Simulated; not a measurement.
AlMe2(k2-BH4) (C₂H₁₀AlB). Charge 0, multiplicity 1. Geometry r2SCAN-D4/def2-SVP.

Cartesian coordinates in Å:
```
Al -0.127 0.071 0.107
C -1.880 0.357 -0.690
H -2.669 -0.181 -0.136
H -1.928 0.023 -1.740
H -2.164 1.424 -0.670
C 0.414 0.498 1.928
H 1.445 0.179 2.149
H -0.249 0.023 2.672
H 0.358 1.585 2.118
B 1.402 -0.820 -1.183
H 1.138 -1.106 -2.327
H 2.511 -1.025 -0.748
H 0.581 -1.462 -0.435
H 1.170 0.434 -1.046
```

B3LYP takes the VWN-RPA correlation.

Estimate the orbital energies around the gap (eV) with HF/STO-3G, PBE-D4/def2-TZVP, r2SCAN-D4/def2-TZVP, r2SCAN-D4/def2-TZVPD, B3LYP-D4/6-31G.


```csv
orbital,HF/STO-3G,PBE-D4/def2-TZVP,r2SCAN-D4/def2-TZVP,r2SCAN-D4/def2-TZVPD,B3LYP-D4/6-31G
HOMO−9,-19.90,-14.13,-14.83,-14.83,-15.85
HOMO−8,-13.91,-9.82,-10.18,-10.19,-11.03
HOMO−7,-13.86,-9.70,-10.06,-10.06,-10.90
HOMO−6,-13.70,-9.53,-9.89,-9.89,-10.73
HOMO−5,-13.62,-9.51,-9.86,-9.86,-10.68
HOMO−4,-13.27,-9.36,-9.70,-9.70,-10.56
HOMO−3,-12.40,-9.07,-9.43,-9.43,-10.12
HOMO−2,-11.41,-7.93,-8.29,-8.29,-9.01
HOMO−1,-10.66,-7.65,-7.94,-7.94,-8.67
HOMO,-9.66,-6.80,-7.07,-7.07,-7.81
LUMO,8.28,-1.22,-0.85,-0.86,-0.51
LUMO+1,10.18,-0.66,-0.14,-0.47,0.37
LUMO+2,14.18,0.60,1.23,0.85,1.69
LUMO+3,16.77,0.75,1.34,0.86,1.88
LUMO+4,16.78,1.49,1.99,1.49,2.78
LUMO+5,18.64,1.56,2.40,1.73,2.96
```

Time and hardware: 5 timed runs behind this (inputs of 14 atoms) took 0.1 to 3.9 s of wall time each (median 1.6 s), on 4 threads of Arm Neoverse V2. For example: B3LYP-D4/6-31G single point, 0.7 s; r2SCAN-D4/def2-TZVPD single point, 3.9 s. The times give a sense of scale, and aren't a controlled comparison. The hosts were shared, and the program was a development build.
